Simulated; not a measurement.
Task: Neutral roentgenium: order these configurations by energy. Method: scalar-relativistic Kohn-Sham, PBEsol, spin-polarised, spherical densities, finite nucleus; Fermi nuclear charge, rms radius of each element as measured or else 0.836 A^(1/3) + 0.57 fm; computed with a radial shooting solver on a logarithmic mesh with Libxc functionals. Open shells are filled with parallel spins first. [Rn] 5f14 6d10 7p1; [Rn] 5f14 6d10 7s1; [Rn] 5f14 6d8 7s2 7p1; [Rn] 5f14 6d9 7s1 7p1; [Rn] 5f14 6d9 7s2.

Result: From the lowest, in eV above it: [Rn] 5f14 6d9 7s2 0.000; [Rn] 5f14 6d10 7s1 1.716; [Rn] 5f14 6d8 7s2 7p1 6.910; [Rn] 5f14 6d9 7s1 7p1 7.668; [Rn] 5f14 6d10 7p1 9.737.

Run times: 5 timed runs behind this needed 0.36 to 3.3 s of wall time each (median 0.37 s), on one thread (processor not recorded).
